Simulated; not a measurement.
## Worked example: BBr2F + C2H4I2 → BHBr2 + C2H3FI2

Gas-phase species: BBr2F (dibromofluoroborane) `FB(Br)Br`, singlet; C2H4I2 (1,2-diiodoethane) `ICCI`, singlet; BHBr2 `BrBBr`, singlet; C2H3FI2 `FC(I)CI`, singlet. The partners trade F for H: B–F and C–H bonds give way to B–H and C–F.

Shapes, held fixed at every level: PBE0-D4/def2-TZVP. Flexible molecules stand in one conformer, not always the lowest. Programs: an electronic-structure code. The zero-point and thermal change to 298 K, harmonic and unscaled (PBE0-D4/def2-TZVP), is -5.7 kJ/mol.

At CCSD(T)/def2-TZVPP; 1 Eh = 2625.50 kJ/mol:

```
species   energy (Eh)
  BBr2F  -5270.073391
 C2H4I2   -672.759388
  BHBr2  -5170.860851
C2H3FI2   -771.888717
```

Q: Work out ΔH(298 K) of the reaction at this level.

A: 
1. Products less reactants: (-5170.860851) + (-771.888717) − [(-5270.073391) + (-672.759388)] = 0.083211 Eh = +218.5 kJ/mol.
2. With the thermal change: +218.5 + (-5.7) = +212.8 kJ/mol.

Other levels give +206.5 (wB97X-V/def2-TZVPP) to +221.2 kJ/mol (HF/def2-SVP). No measured value is set beside it here. For atoms past krypton def2 sets carry core potentials with scalar relativity. Relativity is left out for Br. Outer-core shells of Br, I are correlated, in sets that cover them unevenly.

Cost: 16 timed runs behind this (inputs of 4 to 8 atoms) needed 1.8 s to 6.3 min of wall time each (median 12 s), on 4 threads of Arm Neoverse V1 or Intel Xeon 6975P-C (where recorded). Some hosts were shared, so the times are rough. The program was a development build.
